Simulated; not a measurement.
Job for the program: R-B3LYP/def2-TZVPP on H6InN (SMILES N.[InH3]), atoms moved off the minimum. Elements past Kr take the def2 small-core potentials; no spin–orbit coupling.

Input:
```yaml
crystal:
  periodic: [false, false, false]
  atoms:
    - {symbol: In, position_ang: [-0.40653456, 0.00367684, 0.36979201]}
    - {symbol: H, position_ang: [0.47901657, -0.87608808, 1.44847967]}
    - {symbol: H, position_ang: [-0.82382662, 1.63297838, 0.39245755]}
    - {symbol: H, position_ang: [-1.38431206, -1.11392497, -0.82686968]}
    - {symbol: N, position_ang: [1.61957408, 0.29576451, -1.20135555]}
    - {symbol: H, position_ang: [1.30469944, 0.52250513, -1.97875746]}
    - {symbol: H, position_ang: [2.17097685, -0.71412168, -1.58878308]}
    - {symbol: H, position_ang: [2.31493266, 0.81207344, -0.68259832]}
basis:
  gaussian:
    orbitals: def2-TZVPP
hamiltonian:
  xc: {name: B3LYP}
scf: {lower_state_search: off}
output: {forces: true}
```

Problem. Predict the final total energy.

Solution. -248.5204 hartree.
